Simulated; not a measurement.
Kinetic energies: the exact non-interacting value of the Kohn-Sham orbitals and orbital-free approximations, as 100 (|E| - |E exact|)/|E exact|, negative where the magnitude is too small. Species: I2+ [Kr] 4d10 5s2 5p3; K [Ar] 4s1; Am+ [Rn] 5f7 7s1. Method: non-relativistic Kohn-Sham, exchange-only LDA, spin-polarised, spherical densities, point nucleus; computed with a radial shooting solver on a logarithmic mesh with Libxc functionals. Every spin shell is full or empty, so the densities are truly spherical. Functionals are evaluated on that one density, not self-consistently.

functional           I2+        K      Am+
exact (hartree)  6908.70  596.711  27679.7
Thomas-Fermi       -5.21    -7.00    -4.35
von Weizsacker    -59.25   -42.58   -66.61
TF + vW           +35.53   +50.42   +29.04
TF + vW/9          -0.69    -0.62    -0.64
TF + vW/5          +2.94    +4.48    +2.33
LC94               +0.06    +0.11    +0.04
APBEK              +0.10    +0.23    +0.06
revAPBEK           +0.28    +0.55    +0.18
Perdew 92          -0.68    -0.61    -0.64
Thakkar            -0.60    -0.17    -0.81
LKT               +18.73   +28.41   +14.92
PG1               +14.70   +22.84   +11.61
Ernzerhof          -0.42    -0.08    -0.45

Cost: 3 timed runs behind this needed 0.13 to 0.32 s of wall time each, on one thread (processor not recorded).
